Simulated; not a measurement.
`[SiH3]O[SiH](Br)O[SiH3]` + `NC(N)=O` → `NC(=O)N[SiH3]` + `O[SiH](Br)O[SiH3]`  (ligand exchange at the Si–O bond)

Isolated molecules relaxed with PBE0-D4/def2-TZVP; ΔE leaves out vibrations. CBS: MP2 limit from def2 TZ/QZ plus the TZ coupled-cluster correction, frozen cores. DFT in def2-TZVPP. B3LYP here is the variant with VWN-RPA as its local correlation; programs differ in this. For Br outer-core shells are correlated without core-valence functions, which leaves a few kJ/mol of doubt a bond. Scalar relativity is left out up to krypton. One conformer a species, not always the lowest.

```json
{"level": "PBE-D4", "ΔE (kJ/mol)": "45.7", "difference from CCSD(T)/CBS": "-5.9"}
{"level": "PBE0-D4", "ΔE (kJ/mol)": "49.2", "difference from CCSD(T)/CBS": "-2.4"}
{"level": "B3LYP-D4", "ΔE (kJ/mol)": "56.1", "difference from CCSD(T)/CBS": "4.5"}
{"level": "ωB97M-V", "ΔE (kJ/mol)": "50.5", "difference from CCSD(T)/CBS": "-1.1"}
{"level": "B2PLYP", "ΔE (kJ/mol)": "53.1", "difference from CCSD(T)/CBS": "1.5"}
{"level": "r2SCAN", "ΔE (kJ/mol)": "49.9", "difference from CCSD(T)/CBS": "-1.7"}
{"level": "PBE0", "ΔE (kJ/mol)": "47.2", "difference from CCSD(T)/CBS": "-4.4"}
{"level": "B3LYP", "ΔE (kJ/mol)": "53.3", "difference from CCSD(T)/CBS": "1.7"}
{"level": "MP2/def2-TZVPP", "ΔE (kJ/mol)": "50.9", "difference from CCSD(T)/CBS": "-0.7"}
{"level": "SCS-MP2/def2-TZVPP", "ΔE (kJ/mol)": "53.9", "difference from CCSD(T)/CBS": "2.3"}
{"level": "CCSD/def2-TZVPP", "ΔE (kJ/mol)": "53.6", "difference from CCSD(T)/CBS": "2.0"}
{"level": "CCSD(T)/def2-TZVPP", "ΔE (kJ/mol)": "51.3", "difference from CCSD(T)/CBS": "-0.3"}
{"level": "HF/def2-QZVPP", "ΔE (kJ/mol)": "65.8", "difference from CCSD(T)/CBS": "14.2"}
{"level": "MP2/def2-QZVPP", "ΔE (kJ/mol)": "51.5", "difference from CCSD(T)/CBS": "-0.1"}
{"level": "SCS-MP2/def2-QZVPP", "ΔE (kJ/mol)": "54.5", "difference from CCSD(T)/CBS": "2.9"}
{"level": "HF/CBS(def2)", "ΔE (kJ/mol)": "66.0", "difference from CCSD(T)/CBS": "14.4"}
{"level": "CCSD(T)/CBS", "ΔE (kJ/mol)": "51.6", "difference from CCSD(T)/CBS": "0"}
```

Largest T1 diagnostic among the species: 0.014.

In def2-TZVPP, CCSD(T) changes the Hartree–Fock value by −13.2 kJ/mol (the triples alone add −2.3 kJ/mol) and MP2 changes it by −13.6 kJ/mol. From PBE to PBE0 (25 % exact exchange), in def2-TZVPP and without D4, ΔE moves by +3.3 kJ/mol.

CCSD(T)/CBS has its own doubt, a few kJ/mol and more with outer-core shells, so smaller differences from it don't rank the levels.

Wall times of runs on species here (8 to 13 atoms): PBE-D4/def2-TZVPP single point (4 runs), 1.1 to 2.6 s each on 2 to 4 threads, plus one NVIDIA H100 GPU for one of the runs; B3LYP-D4/def2-TZVPP single point (4 runs), 1.6 to 5.5 s each on 2 to 4 threads, plus one NVIDIA H100 GPU for one of the runs; B97M-V/def2-TZVPP single point (2 runs), 3.3 to 7.5 s each on 4 threads; MP2/def2-QZVPP single point (4 runs), 5.5 to 24 s each on 2 to 4 threads, plus one NVIDIA H100 GPU for one of the runs; PBE0-D4/def2-TZVP relaxation (4 runs), 11 s to 4.5 min each on 2 to 4 threads, plus one NVIDIA H100 GPU for one of the runs; PBE0-D4/def2-TZVP vibrational analysis (2 runs), 42 s to 3 min each on 4 threads. They ran on various AMD EPYC and Arm Neoverse processors. The hosts and some GPUs were shared, and the program was a development build.
